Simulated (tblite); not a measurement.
Method: GFN2-xTB as coded in tblite; computed harmonic values from a numerical Hessian at the method's own geometry, unscaled. Errors from tens to a few hundred cm⁻¹ against measured bands are possible. Modes of hydrogen on phosphorus and silicon can be 10 to 20 % off. One conformer each. Thermal functions are those of the rigid rotor and harmonic oscillator, without mixing of conformers.

Question: Order these by their heat capacity Cp at 298.15 K, highest first (cal/(mol K)).
A. `CO[Si@@H]([SiH3])P`
B. `CC[C@H](C)C(F)(F)C(=O)Cl`
C. `CO[C@@]12CCCC[C@]1(F)C2`
D. `CO[C@@]1(F)CC=CCCC1`
E. `C=Cc1nn(C(C)C)cp1`

Answer: B (42.4), E (42.0), D (40.8), C (40.0), A (36.2).

```tsv
SMILES	atoms	mass (u)	symmetry number	modes under 300 cm⁻¹	ZPE (kcal/mol)	S translation (cal/(mol K))	S rotation	S vibration	S	Cp
CC[C@H](C)C(F)(F)C(=O)Cl	19	170.03	1	10	89.3	41.3	30.0	34.2	105.5	42.4
C=Cc1nn(C(C)C)cp1	21	154.07	1	9	105.9	41.0	30.1	32.0	103.1	42.0
CO[C@@]1(F)CC=CCCC1	23	144.10	1	7	122.2	40.8	29.3	25.8	96.0	40.8
CO[C@@]12CCCC[C@]1(F)C2	23	144.10	1	6	122.7	40.8	29.3	24.8	94.9	40.0
CO[Si@@H]([SiH3])P	14	123.99	1	8	57.1	40.4	28.6	32.8	101.9	36.2
```

Entropies and Cp are for 298.15 K and 1 bar.

Timing: 3 of the runs behind this (GFN2-xTB harmonic vibrations; inputs of 19 to 23 atoms) took 0.83 to 4.2 s of wall time each, on one thread of Arm Neoverse V1 or Intel Xeon at 2.5 GHz. The hosts were shared with other jobs, which can slow a run.
